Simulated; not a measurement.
Reactions of CH₈AlBOSi, SMILES `[CH3][Al]([SiH3])[BH]O`.

Computed with an electronic-structure code on PBE0-D4/def2-TZVP structures; ΔE is electronic, products minus reactants. CCSD(T)/CBS is the MP2 limit (def2-TZVPP, def2-QZVPP) plus CCSD(T) − MP2 in def2-TZVPP, frozen cores. This one scheme is used for every species, atoms too. DFT in def2-TZVPP. Open shells (•) are unrestricted, without spin–orbit coupling. Spin–orbit coupling would lower the free atoms: a little for Al, B, C, O, Si. Bonds to Ge, Se are less sure, by a few kJ/mol each and by 10 to 20 or more in all where they break to atoms, as the def2 sets lack core-valence functions. Scalar relativity is left out up to krypton. Each species was taken in one conformer, which may not be the lowest.

```json
{"reaction": "`[CH3][Al]([SiH3])[BH]O` + H₂ → `[CH3][AlH][BH]O` + SiH₄", "CCSD(T)/CBS(def2) (eV)": "-0.09"}
{"reaction": "`[CH3][Al]([SiH3])[BH]O` + CH₃OH → `COBO` + `[CH3][AlH][SiH3]`", "CCSD(T)/CBS(def2) (eV)": "-1.87"}
{"reaction": "`[CH3][Al]([SiH3])[BH]O` + `OCS` → `OBSCO` + `[CH3][AlH][SiH3]`", "CCSD(T)/CBS(def2) (eV)": "-1.30"}
{"reaction": "`[CH3][Al]([SiH3])[BH]O` + `O[Si]O` → `O[Si]O[SiH3]` + `[CH3][AlH][BH]O`", "CCSD(T)/CBS(def2) (eV)": "?"}
{"reaction": "`[CH3][Al]([SiH3])[BH]O` + H₂ → `[CH3][AlH][SiH3]` + `BO`", "CCSD(T)/CBS(def2) (eV)": "-0.60"}
{"reaction": "`[CH3][Al]([SiH3])[BH]O` + SiH₄ → `O[BH][Al]([SiH3])[SiH3]` + CH₄", "CCSD(T)/CBS(def2) (eV)": "-0.21"}
{"reaction": "`[CH3][Al]([SiH3])[BH]O` + `OCO` → `OBOCO` + `[CH3][AlH][SiH3]`", "CCSD(T)/CBS(def2) (eV)": "?"}
{"reaction": "`[CH3][Al]([SiH3])[BH]O` + `[OH][GeH]([OH])[OH]` → `[OH][GeH]([OH])[O][SiH3]` + `[CH3][AlH][BH]O`", "CCSD(T)/CBS(def2) (eV)": "-0.92"}
{"reaction": "`[CH3][Al]([SiH3])[BH]O` + `NB[SeH]` → `[SiH3]NB[SeH]` + `[CH3][AlH][BH]O`", "CCSD(T)/CBS(def2) (eV)": "-0.33"}
{"reaction": "`[CH3][Al]([SiH3])[BH]O` → Al• + B• + C• + 8 H• + O• + Si•", "CCSD(T)/CBS(def2) (eV)": "?"}
```

Fill in the missing values. (Estimate.)

The program gave: `[CH3][Al]([SiH3])[BH]O` + `O[Si]O` → `O[Si]O[SiH3]` + `[CH3][AlH][BH]O`: -0.88 eV; `[CH3][Al]([SiH3])[BH]O` + `OCO` → `OBOCO` + `[CH3][AlH][SiH3]`: -1.74 eV; `[CH3][Al]([SiH3])[BH]O` → Al• + B• + C• + 8 H• + O• + Si•: +45.24 eV.

Largest T1 diagnostic: 0.018, for Al•.

Wall times of runs on species here (2 to 13 atoms): PBE0-D4/def2-TZVPP single point (20 runs), 0.05 to 6 s each on 2 to 4 threads; PBE0-D4/def2-TZVP relaxation (20 runs), 0.15 s to 4.4 min each on 2 to 4 threads, plus one NVIDIA H100 GPU for one of the runs; MP2/def2-QZVPP single point (12 runs), 7.5 to 54 s each on 2 to 4 threads, plus one NVIDIA H100 GPU for one of the runs; PBE0-D4/def2-TZVP vibrational analysis (14 runs), 0.15 s to 4.4 min each on 2 to 4 threads. They ran on various AMD EPYC, Arm Neoverse and Intel Xeon processors (where recorded). Some hosts and some GPUs were shared with other jobs. The program was a development build.
